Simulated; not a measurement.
Results of a calculation; reference values are marked as such.
Ionisation ladder of xenon, from Xe XXIII to Xe XLIV. Each ion is in the ground configuration listed by NIST, and IE = E(next ion) - E(this ion). Level of theory: Dirac Kohn-Sham, PBE, spin-unpolarised, spherical densities, finite nucleus; open shells fill j = l - 1/2 first; Fermi nuclear charge, rms radius 4.7859 fm (a radial shooting solver on a logarithmic mesh with Libxc functionals).

\begin{tabular}{lrrrrrrrr}
species & configuration & E (hartree) & IE, Delta-SCF (eV) & -e(HOMO) (eV) & HOMO & IE, NIST (eV) & kind & error (eV) \\ \hline
Xe XXIII & [Ar] 3d10 4s2 4p2 & -7234.77437 & 702.91 & 685.51 & 4p1/2 & 700 & theory & +2.9 \\
Xe XXIV & [Ar] 3d10 4s2 4p1 & -7208.94286 & 737.88 & 720.35 & 4p1/2 & 736 & theory & +1.9 \\
Xe XXV & [Ar] 3d10 4s2 & -7181.82638 & 825.02 & 807.21 & 4s1/2 & 818 & theory & +7.0 \\
Xe XXVI & [Ar] 3d10 4s1 & -7151.50727 & 861.05 & 842.93 & 4s1/2 & 857.0 & semi-emp. & +4.1 \\
Xe XXVII & [Ar] 3d10 & -7119.86419 & 1493.9 & 1453.6 & 3d5/2 & 1493 & theory & +0.9 \\
Xe XXVIII & [Ar] 3d9 & -7064.96512 & 1575.4 & 1534.4 & 3d5/2 & 1571 & theory & +4.4 \\
Xe XXIX & [Ar] 3d8 & -7007.06963 & 1658.5 & 1616.7 & 3d5/2 & 1653 & theory & +5.5 \\
Xe XXX & [Ar] 3d7 & -6946.12128 & 1743.1 & 1700.5 & 3d5/2 & 1742 & theory & +1.1 \\
Xe XXXI & [Ar] 3d6 & -6882.06437 & 1829.2 & 1785.9 & 3d5/2 & 1826 & theory & +3.2 \\
Xe XXXII & [Ar] 3d5 & -6814.84401 & 1916.7 & 1872.7 & 3d5/2 & 1919 & theory & -2.3 \\
Xe XXXIII & [Ar] 3d4 & -6744.40617 & 2022.7 & 1977.5 & 3d3/2 & 2023 & theory & -0.3 \\
Xe XXXIV & [Ar] 3d3 & -6670.07300 & 2114.1 & 2068.2 & 3d3/2 & 2113 & theory & +1.1 \\
Xe XXXV & [Ar] 3d2 & -6592.38231 & 2206.8 & 2160.2 & 3d3/2 & 2209 & theory & -2.2 \\
Xe XXXVI & [Ar] 3d1 & -6511.28228 & 2301.0 & 2253.7 & 3d3/2 & 2300 & theory & +1.0 \\
Xe XXXVII & [Ar] & -6426.72261 & 2560.5 & 2518.9 & 3p3/2 & 2556 & theory & +4.5 \\
Xe XXXVIII & [Ne] 3s2 3p5 & -6332.62495 & 2644.3 & 2602.3 & 3p3/2 & 2637 & theory & +7.3 \\
Xe XXXIX & [Ne] 3s2 3p4 & -6235.44917 & 2728.6 & 2686.4 & 3p3/2 & 2726 & theory & +2.6 \\
Xe XL & [Ne] 3s2 3p3 & -6135.17503 & 2813.4 & 2770.9 & 3p3/2 & 2811 & theory & +2.4 \\
Xe XLI & [Ne] 3s2 3p2 & -6031.78612 & 2984.1 & 2940.1 & 3p1/2 & 2975 & theory & +9.1 \\
Xe XLII & [Ne] 3s2 3p1 & -5922.12404 & 3072.1 & 3028.1 & 3p1/2 & 3068 & theory & +4.1 \\
Xe XLIII & [Ne] 3s2 & -5809.22602 & 3256.4 & 3215.3 & 3s1/2 & 3243 & theory & +13.4 \\
Xe XLIV & [Ne] 3s1 & -5689.55521 & 3338.8 & 3297.5 & 3s1/2 & 3333.8 & semi-emp. & +5.0 \\
\end{tabular}

Reference values: NIST Atomic Spectra Database (exp. = measured, semi-emp. = semi-empirical, theory = theoretical value adopted there). The ionisation energy per charge of the ion left behind rises most, in proportion, at Xe XXVII ([Ar] 3d10), from 33.117 to 55.329 eV. Spin polarisation and multiplet splitting are left out, so open shells lie too high by an amount that depends on their filling.

Beside tabulated values, note that spin-unpolarised runs miss the spin-polarisation part of the exchange energy of open shells.

Timing: 23 timed runs behind this needed 0.05 to 0.1 s of wall time each (median 0.08 s), on one thread (processor not recorded).
